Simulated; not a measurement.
Results of a calculation; reference values are marked as such.
He+, configuration 1s1.

Level of theory: scalar-relativistic Kohn-Sham, BLYP, spin-polarised, spherical densities, point nucleus; open shells are filled with parallel spins first (a radial shooting solver on a logarithmic mesh with Libxc functionals).

Energy parts (eV):
total: -54.293
kinetic: 54.299
electron-nucleus: -108.707
Hartree: 16.874
exchange-correlation: -16.760

Orbitals (lengths in bohr, moments of r in powers of bohr; <r^-3> diverges for s and p1/2):
orbital  occ.  eigenvalue (eV)  <r^-3>     <r>   <r^2>
1s up       1         -41.8956       -  0.7590  0.7756

The highest occupied level is 1s up at -41.896 eV. Spin moment in Bohr magnetons: 1.

The run behind this took 0.04 s (wall time) on one thread (processor not recorded).
